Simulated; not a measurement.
A short molecular-dynamics run on GaMe2(NH2) (C₂H₈GaN).

```yaml
crystal:
  periodic: [false, false, false]
  atoms:
    - {symbol: Ga, position_ang: [-0.068844, -0.118202, 0.000522]}
    - {symbol: C, position_ang: [1.892181, -0.231469, -0.007588]}
    - {symbol: H, position_ang: [2.246127, -1.271869, -0.075879]}
    - {symbol: H, position_ang: [2.307910, 0.211341, 0.913066]}
    - {symbol: H, position_ang: [2.315825, 0.333757, -0.854096]}
    - {symbol: C, position_ang: [-1.136158, 1.530914, 0.002678]}
    - {symbol: H, position_ang: [-2.214620, 1.325400, 0.087396]}
    - {symbol: H, position_ang: [-0.968703, 2.099355, -0.927681]}
    - {symbol: H, position_ang: [-0.843013, 2.189189, 0.837157]}
    - {symbol: N, position_ang: [-0.983975, -1.691090, 0.006593]}
    - {symbol: H, position_ang: [-0.550947, -2.608724, -0.000302]}
    - {symbol: H, position_ang: [-1.995793, -1.768601, 0.018126]}
basis:
  gaussian: {orbitals: def2-SVP}
hamiltonian: {xc: {name: revPBE}}
md: {timestep: 1 fs, n_steps: 15, ensemble: nve, temperature: 500, initial_velocities: maxwell_boltzmann, seed: 575}
scf: {omitted_lower_state_checks: [starts]}
```

```sh
$ dft run in.yaml --threads 4 --pin off --events-out ev --progress --plain --max-ram 3916MiB
```

```csv
step,time (fs),potential energy (eV),kinetic (eV),T (K),conserved (eV)
0,0.0,-56058.9347,0.6463,500,-56058.2884
1,1.0,-56058.8565,0.5749,445,-56058.2816
2,2.0,-56058.7444,0.4726,366,-56058.2718
3,3.0,-56058.7302,0.4522,350,-56058.2780
4,4.0,-56058.7401,0.4571,354,-56058.2830
5,5.0,-56058.6935,0.4129,319,-56058.2806
6,6.0,-56058.6147,0.3378,261,-56058.2769
7,7.0,-56058.5599,0.2855,221,-56058.2744
8,8.0,-56058.5651,0.2888,223,-56058.2763
9,9.0,-56058.6008,0.3186,246,-56058.2822
10,10.0,-56058.5883,0.3059,237,-56058.2824
11,11.0,-56058.5364,0.2618,203,-56058.2746
12,12.0,-56058.5466,0.2694,208,-56058.2772
13,13.0,-56058.5886,0.3059,237,-56058.2826
14,14.0,-56058.5815,0.3010,233,-56058.2805
15,15.0,-56058.5447,0.2680,207,-56058.2767
```

Velocities are drawn at the set temperature; a run this short doesn't reach equilibrium.

Frames (Å, forces in eV/Å):

```xyz
12
time=0.0 fs
Ga   -0.069   -0.118    0.001    0.100    0.174    0.001
C     1.892   -0.231   -0.008    0.145   -0.018    0.001
H     2.246   -1.272   -0.076    0.094   -0.234   -0.016
H     2.308    0.211    0.913    0.098    0.098    0.209
H     2.316    0.334   -0.854    0.099    0.124   -0.195
C    -1.136    1.531    0.003   -0.087    0.118   -0.002
H    -2.215    1.325    0.087   -0.248   -0.032    0.020
H    -0.969    2.099   -0.928    0.034    0.130   -0.209
H    -0.843    2.189    0.837    0.061    0.148    0.191
N    -0.984   -1.691    0.007   -0.111   -0.180    0.001
H    -0.551   -2.609    0.000    0.135   -0.300   -0.003
H    -1.996   -1.769    0.018   -0.320   -0.030    0.004
12
time=1.0 fs
Ga   -0.069   -0.120    0.001    0.109    0.223   -0.140
C     1.883   -0.231   -0.011    0.535    0.075   -0.538
H     2.262   -1.269   -0.079   -0.007   -0.058    0.022
H     2.268    0.215    0.916    0.226    0.143    0.354
H     2.336    0.351   -0.855   -0.183   -0.154    0.235
C    -1.133    1.529   -0.001    0.395    0.839    0.450
H    -2.202    1.340    0.072   -0.702   -0.179    0.107
H    -0.982    2.128   -0.918    0.140    0.015   -0.187
H    -0.851    2.209    0.852   -0.093   -0.340   -0.321
N    -0.983   -1.689    0.012    2.151   -0.837   -0.024
H    -0.548   -2.626   -0.047   -0.262    0.501    0.055
H    -1.958   -1.737    0.004   -2.308   -0.228   -0.013
12
time=2.0 fs
Ga   -0.068   -0.121    0.002    0.110    0.287   -0.276
C     1.875   -0.231   -0.015    0.958    0.151   -0.823
H     2.278   -1.267   -0.081   -0.121    0.134    0.065
H     2.231    0.220    0.922    0.292    0.120    0.355
H     2.355    0.367   -0.854   -0.420   -0.364    0.549
C    -1.129    1.527   -0.004    0.583    1.417    0.695
H    -2.196    1.352    0.057   -0.909   -0.273    0.167
H    -0.995    2.156   -0.910    0.229   -0.146   -0.100
H    -0.859    2.226    0.863   -0.179   -0.695   -0.666
N    -0.980   -1.687    0.018    3.164   -1.398   -0.047
H    -0.548   -2.638   -0.093   -0.549    1.064    0.164
H    -1.942   -1.708   -0.011   -3.157   -0.298   -0.084
12
time=3.0 fs
Ga   -0.068   -0.123    0.003    0.099    0.370   -0.404
C     1.867   -0.230   -0.019    1.331    0.228   -0.788
H     2.292   -1.264   -0.084   -0.222    0.277    0.105
H     2.196    0.226    0.931    0.302    0.026    0.210
H     2.369    0.380   -0.848   -0.565   -0.458    0.686
C    -1.124    1.526   -0.007    0.365    1.763    0.740
H    -2.199    1.362    0.044   -0.761   -0.302    0.190
H    -1.005    2.183   -0.904    0.300   -0.320    0.001
H    -0.870    2.237    0.869   -0.190   -0.867   -0.791
N    -0.975   -1.686    0.024    1.979   -1.627   -0.114
H    -0.552   -2.640   -0.137   -0.644    1.221    0.257
H    -1.956   -1.681   -0.026   -1.995   -0.311   -0.093
12
time=4.0 fs
Ga   -0.068   -0.124    0.004    0.070    0.463   -0.522
C     1.860   -0.230   -0.024    1.572    0.301   -0.475
H     2.305   -1.258   -0.085   -0.287    0.326    0.136
H     2.165    0.233    0.942    0.282   -0.109   -0.024
H     2.378    0.388   -0.835   -0.594   -0.418    0.634
C    -1.120    1.527   -0.009   -0.168    1.843    0.622
H    -2.208    1.369    0.033   -0.335   -0.283    0.186
H    -1.012    2.207   -0.897    0.354   -0.470    0.069
H    -0.882    2.238    0.866   -0.136   -0.849   -0.693
N    -0.969   -1.686    0.030   -0.228   -1.398   -0.207
H    -0.564   -2.630   -0.179   -0.542    0.961    0.273
H    -1.990   -1.658   -0.042    0.012   -0.366    0.004
12
time=5.0 fs
Ga   -0.067   -0.126    0.004    0.025    0.553   -0.627
C     1.854   -0.229   -0.030    1.622    0.338    0.020
H     2.314   -1.249   -0.084   -0.304    0.266    0.153
H     2.136    0.238    0.953    0.262   -0.240   -0.259
H     2.382    0.392   -0.816   -0.498   -0.241    0.403
C    -1.115    1.530   -0.011   -0.812    1.655    0.362
H    -2.222    1.374    0.024    0.175   -0.245    0.167
H    -1.016    2.227   -0.890    0.393   -0.563    0.073
H    -0.895    2.232    0.857   -0.030   -0.644   -0.379
N    -0.963   -1.687    0.035   -2.099   -0.796   -0.220
H    -0.580   -2.611   -0.218   -0.283    0.362    0.171
H    -2.023   -1.637   -0.058    1.549   -0.444    0.136
12
time=6.0 fs
Ga   -0.067   -0.127    0.005   -0.028    0.633   -0.717
C     1.850   -0.228   -0.035    1.466    0.312    0.592
H     2.321   -1.237   -0.083   -0.270    0.108    0.155
H     2.109    0.242    0.962    0.259   -0.331   -0.421
H     2.380    0.393   -0.793   -0.287    0.053    0.031
C    -1.112    1.534   -0.012   -1.377    1.223   -0.007
H    -2.233    1.376    0.016    0.593   -0.207    0.141
H    -1.016    2.241   -0.882    0.419   -0.581    0.005
H    -0.909    2.220    0.844    0.110   -0.278    0.120
N    -0.959   -1.688    0.041   -3.217   -0.072   -0.111
H    -0.599   -2.588   -0.255    0.045   -0.367   -0.033
H    -2.042   -1.622   -0.073    2.285   -0.493    0.247
12
time=7.0 fs
Ga   -0.066   -0.129    0.005   -0.075    0.702   -0.791
C     1.847   -0.226   -0.040    1.160    0.227    1.112
H     2.326   -1.224   -0.080   -0.195   -0.111    0.139
H     2.085    0.242    0.967    0.281   -0.361   -0.469
H     2.376    0.396   -0.770   -0.012    0.401   -0.394
C    -1.109    1.538   -0.013   -1.740    0.642   -0.398
H    -2.239    1.376    0.009    0.821   -0.178    0.112
H    -1.012    2.249   -0.873    0.435   -0.518   -0.124
H    -0.921    2.205    0.833    0.255    0.162    0.698
N    -0.957   -1.690    0.046   -3.523    0.383    0.031
H    -0.617   -2.569   -0.293    0.301   -0.864   -0.223
H    -2.038   -1.611   -0.085    2.293   -0.484    0.308
12
time=8.0 fs
Ga   -0.066   -0.130    0.005   -0.112    0.760   -0.850
C     1.845   -0.225   -0.044    0.840    0.141    1.423
H     2.328   -1.213   -0.075   -0.104   -0.328    0.106
H     2.064    0.238    0.967    0.325   -0.322   -0.388
H     2.372    0.402   -0.750    0.222    0.677   -0.728
C    -1.108    1.543   -0.015   -1.827    0.102   -0.628
H    -2.237    1.374    0.004    0.823   -0.163    0.079
H    -1.004    2.253   -0.866    0.442   -0.393   -0.280
H    -0.932    2.192    0.828    0.359    0.507    1.138
N    -0.957   -1.691    0.051   -2.931    0.243    0.063
H    -0.633   -2.559   -0.333    0.376   -0.823   -0.228
H    -2.013   -1.604   -0.095    1.588   -0.401    0.292
12
time=9.0 fs
Ga   -0.066   -0.131    0.006   -0.145    0.805   -0.892
C     1.844   -0.223   -0.047    0.662    0.131    1.391
H     2.329   -1.204   -0.070   -0.028   -0.471    0.055
H     2.046    0.232    0.963    0.385   -0.221   -0.189
H     2.370    0.414   -0.738    0.302    0.739   -0.823
C    -1.108    1.549   -0.017   -1.594   -0.183   -0.511
H    -2.227    1.371   -0.001    0.597   -0.164    0.045
H    -0.992    2.253   -0.862    0.438   -0.240   -0.417
H    -0.938    2.183    0.834    0.378    0.587    1.205
N    -0.959   -1.693    0.057   -1.399   -0.447   -0.029
H    -0.645   -2.556   -0.376    0.294   -0.305    0.014
H    -1.972   -1.601   -0.102    0.108   -0.230    0.153
12
time=10.0 fs
Ga   -0.065   -0.132    0.006   -0.182    0.837   -0.918
C     1.843   -0.221   -0.049    0.706    0.215    1.021
H     2.330   -1.200   -0.064    0.006   -0.489   -0.009
H     2.031    0.223    0.958    0.451   -0.079    0.084
H     2.371    0.434   -0.733    0.188    0.534   -0.645
C    -1.109    1.554   -0.020   -1.062   -0.138   -0.042
H    -2.211    1.366   -0.005    0.176   -0.181    0.009
H    -0.976    2.250   -0.862    0.416   -0.109   -0.479
H    -0.942    2.180    0.852    0.311    0.379    0.836
N    -0.962   -1.694    0.062    0.713   -1.306   -0.116
H    -0.654   -2.556   -0.418    0.167    0.328    0.378
H    -1.931   -1.601   -0.107   -1.890    0.008   -0.119
12
time=11.0 fs
Ga   -0.065   -0.133    0.006   -0.229    0.864   -0.928
C     1.843   -0.219   -0.050    0.919    0.337    0.488
H     2.332   -1.201   -0.058   -0.011   -0.372   -0.083
H     2.021    0.214    0.953    0.508    0.067    0.354
H     2.374    0.459   -0.735   -0.044    0.149   -0.298
C    -1.111    1.559   -0.022   -0.347    0.125    0.560
H    -2.194    1.359   -0.009   -0.347   -0.205   -0.027
H    -0.955    2.246   -0.866    0.363   -0.045   -0.427
H    -0.942    2.181    0.877    0.192    0.030    0.214
N    -0.964   -1.697    0.067    2.159   -1.909   -0.196
H    -0.661   -2.553   -0.456    0.082    0.764    0.687
H    -1.907   -1.601   -0.113   -3.243    0.196   -0.345
12
time=12.0 fs
Ga   -0.065   -0.133    0.006   -0.288    0.890   -0.924
C     1.843   -0.217   -0.050    1.181    0.430    0.038
H     2.333   -1.205   -0.052   -0.064   -0.163   -0.157
H     2.016    0.205    0.952    0.538    0.171    0.523
H     2.376    0.485   -0.739   -0.275   -0.265    0.060
C    -1.114    1.564   -0.024    0.342    0.423    1.046
H    -2.180    1.351   -0.013   -0.797   -0.212   -0.065
H    -0.931    2.243   -0.875    0.271   -0.060   -0.261
H    -0.940    2.182    0.905    0.066   -0.285   -0.408
N    -0.966   -1.700    0.073    1.652   -1.993   -0.433
H    -0.668   -2.543   -0.488    0.069    0.878    0.826
H    -1.915   -1.598   -0.123   -2.694    0.186   -0.246
12
time=13.0 fs
Ga   -0.065   -0.134    0.005   -0.357    0.911   -0.903
C     1.844   -0.214   -0.051    1.387    0.476   -0.155
H     2.333   -1.211   -0.049   -0.123    0.070   -0.226
H     2.016    0.198    0.956    0.528    0.200    0.518
H     2.375    0.509   -0.743   -0.423   -0.586    0.320
C    -1.116    1.570   -0.026    0.771    0.596    1.294
H    -2.174    1.340   -0.018   -0.972   -0.164   -0.107
H    -0.905    2.238   -0.885    0.142   -0.130   -0.024
H    -0.938    2.180    0.929   -0.036   -0.469   -0.862
N    -0.966   -1.706    0.077   -0.207   -1.592   -0.725
H    -0.674   -2.524   -0.512    0.128    0.675    0.747
H    -1.948   -1.594   -0.135   -0.838    0.011    0.124
12
time=14.0 fs
Ga   -0.065   -0.134    0.005   -0.431    0.914   -0.860
C     1.847   -0.211   -0.052    1.473    0.481   -0.044
H     2.332   -1.216   -0.047   -0.160    0.259   -0.284
H     2.021    0.193    0.964    0.477    0.154    0.334
H     2.371    0.527   -0.744   -0.454   -0.752    0.432
C    -1.118    1.576   -0.026    0.815    0.553    1.295
H    -2.177    1.328   -0.024   -0.778   -0.039   -0.149
H    -0.877    2.232   -0.897   -0.006   -0.207    0.217
H    -0.936    2.174    0.944   -0.100   -0.498   -1.078
N    -0.966   -1.712    0.082   -1.968   -0.909   -0.798
H    -0.679   -2.499   -0.529    0.248    0.223    0.457
H    -1.990   -1.590   -0.146    0.886   -0.178    0.477
12
time=15.0 fs
Ga   -0.064   -0.135    0.004   -0.501    0.889   -0.794
C     1.851   -0.208   -0.052    1.404    0.437    0.309
H     2.330   -1.219   -0.049   -0.157    0.360   -0.327
H     2.030    0.189    0.976    0.395    0.063    0.041
H     2.362    0.537   -0.741   -0.365   -0.740    0.385
C    -1.119    1.582   -0.025    0.541    0.271    1.081
H    -2.187    1.316   -0.032   -0.314    0.146   -0.180
H    -0.849    2.224   -0.906   -0.149   -0.250    0.402
H    -0.935    2.163    0.949   -0.119   -0.378   -1.035
N    -0.967   -1.719    0.086   -3.029   -0.159   -0.600
H    -0.682   -2.471   -0.541    0.398   -0.333    0.039
H    -2.022   -1.587   -0.152    1.896   -0.306    0.679
```

It took 39 s on 4 threads of Intel Xeon on a shared host.
